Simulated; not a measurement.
Ac XIV, 76 electrons, occupied as [Xe] 4f14 5d8. All-electron calculation, scalar-relativistic Kohn-Sham, LDA (Slater exchange, VWN5 correlation), spin-polarised, spherical densities, finite nucleus; open shells are filled with parallel spins first (spin-orbit coupling, left out, can overturn this in heavy ions); Fermi nuclear charge, rms radius 5.6697 fm. Program: a radial shooting solver on a logarithmic mesh with Libxc functionals.

Radial electron density D(r) = 4 pi r^2 rho(r):

| r (bohr) | D(r) (e/bohr) | spin D(r) |
|---|---|---|
| 0.0007413 | 12.27 | -0.0000567 |
| 0.0008493 | 14.82 | -0.0000683 |
| 0.000973 | 17.84 | -0.0000818 |
| 0.001115 | 21.41 | -0.0000977 |
| 0.001277 | 25.58 | -0.000116 |
| 0.001452 | 30.13 | -0.000136 |
| 0.001663 | 35.68 | -0.000160 |
| 0.001905 | 42.02 | -0.000187 |
| 0.002183 | 49.15 | -0.000216 |
| 0.002501 | 57.07 | -0.000248 |
| 0.002865 | 65.72 | -0.000282 |
| 0.003283 | 74.95 | -0.000317 |
| 0.003761 | 84.54 | -0.000352 |
| 0.004309 | 94.20 | -0.000384 |
| 0.004936 | 103.5 | -0.000413 |
| 0.005656 | 111.9 | -0.000436 |
| 0.006479 | 119.0 | -0.000450 |
| 0.007364 | 123.8 | -0.000452 |
| 0.008437 | 126.7 | -0.000438 |
| 0.009666 | 127.0 | -0.000397 |
| 0.01107 | 124.9 | -0.000305 |
| 0.01269 | 120.9 | -0.000112 |
| 0.01454 | 116.4 | 0.000290 |
| 0.01665 | 112.9 | 0.00112 |
| 0.01908 | 112.3 | 0.00278 |
| 0.02186 | 116.3 | 0.00602 |
| 0.02504 | 125.4 | 0.0120 |
| 0.02869 | 138.8 | 0.0228 |
| 0.03287 | 153.8 | 0.0409 |
| 0.03766 | 166.6 | 0.0700 |
| 0.0428 | 172.7 | 0.111 |
| 0.04904 | 170.5 | 0.171 |
| 0.05618 | 160.4 | 0.248 |
| 0.06437 | 147.0 | 0.335 |
| 0.07375 | 137.7 | 0.416 |
| 0.08449 | 138.0 | 0.464 |
| 0.0968 | 148.1 | 0.450 |
| 0.1109 | 160.7 | 0.357 |
| 0.1271 | 164.8 | 0.201 |
| 0.1456 | 153.5 | 0.0448 |
| 0.1668 | 130.4 | -0.00994 |
| 0.1911 | 107.9 | 0.121 |
| 0.2189 | 98.57 | 0.430 |
| 0.2488 | 103.7 | 0.758 |
| 0.285 | 113.9 | 0.935 |
| 0.3266 | 115.0 | 0.780 |
| 0.3741 | 100.5 | 0.366 |
| 0.4286 | 76.36 | 0.0157 |
| 0.4911 | 53.93 | 0.115 |
| 0.5626 | 40.44 | 0.820 |
| 0.6446 | 34.95 | 1.89 |
| 0.7385 | 31.88 | 2.81 |
| 0.8461 | 26.89 | 3.11 |
| 0.9694 | 19.50 | 2.71 |
| 1.111 | 11.80 | 1.89 |
| 1.262 | 6.148 | 1.09 |
| 1.446 | 2.495 | 0.482 |
| 1.657 | 0.7973 | 0.164 |
| 1.898 | 0.1945 | 0.0416 |
| 2.175 | 0.03486 | 0.00758 |
| 2.491 | 0.004385 | 0.000954 |
| 2.854 | 0.0003671 | 0.0000788 |

D(r) has 4 maxima, at r = 0.00914, 0.0446, 0.124, 0.309 bohr, and minima at 0.0182, 0.0786, 0.221 bohr, inside which lie 1.85, 10.90, 30.15 electrons.

Run time: the calculation behind this took 0.23 s on one thread (processor not recorded).
